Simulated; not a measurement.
`C[S][Zn][NH2]` and `C[S][ZnH]` differ in one atom or group.

PBE0-D4/def2-TZVP geometries, multiplicity 1. Each molecule was computed in one conformer, which needn't be the lowest.

Scalar relativity is left out up to krypton.

```json
{"property": "LUMO energy (B3LYP/def2-TZVPP) / eV", "`C[S][Zn][NH2]`": "-0.78"}
{"property": "HOMO–LUMO gap (PBE/def2-TZVPP) / eV", "`C[S][Zn][NH2]`": "4.19"}
{"property": "zero-point energy (PBE0-D4/def2-TZVP) / kJ/mol", "`C[S][Zn][NH2]`": "167.4"}
{"property": "LUMO energy (PBE0/def2-TZVPP) / eV", "`C[S][Zn][NH2]`": "-0.47"}
{"property": "ideal-gas entropy at 298 K and 1 bar (rigid rotor, harmonic PBE0-D4/def2-TZVP) / J/(mol·K)", "`C[S][Zn][NH2]`": "356"}
{"property": "size of the dipole moment (ωB97M-V/def2-TZVPP) / D", "`C[S][Zn][NH2]`": "1.01"}
```

Task: What does the change do to each property? (An estimate is asked.)

Result: The calculation gave: 
```
                                                                                  property  `C[S][ZnH]`  shift
                                                       LUMO energy (B3LYP/def2-TZVPP) / eV        -1.16  -0.38
                                                       HOMO–LUMO gap (PBE/def2-TZVPP) / eV         3.87  -0.32
                                            zero-point energy (PBE0-D4/def2-TZVP) / kJ/mol        118.3  -49.1
                                                        LUMO energy (PBE0/def2-TZVPP) / eV        -0.89  -0.42
ideal-gas entropy at 298 K and 1 bar (rigid rotor, harmonic PBE0-D4/def2-TZVP) / J/(mol·K)          314    -42
                                        size of the dipole moment (ωB97M-V/def2-TZVPP) / D         1.39   0.38
```

The zero-point energy changes by -49.1 kJ/mol with -6 modes. Dipoles are sizes alone; their direction can turn.

B3LYP here is the variant with VWN-RPA as its local correlation; programs differ in this.

Positive LUMOs are unbound, so they and the gaps depend on the basis.

Wall-clock times of runs on species here (7 to 9 atoms): PBE0-D4/def2-TZVPP single point (2 runs), 1.5 to 3.1 s each; B97M-V/def2-TZVPP single point (2 runs), 4.7 to 9 s each; wB97M-V/def2-TZVPP single point (2 runs), 6 to 11 s each; PBE0-D4/def2-TZVP relaxation (2 runs), 11 to 47 s each; PBE0-D4/def2-TZVP vibrational analysis (2 runs), 43 s to 2 min each. They ran on 4 threads of Arm Neoverse V1 or Arm Neoverse V2. The hosts were shared with other jobs. The program was a development build.
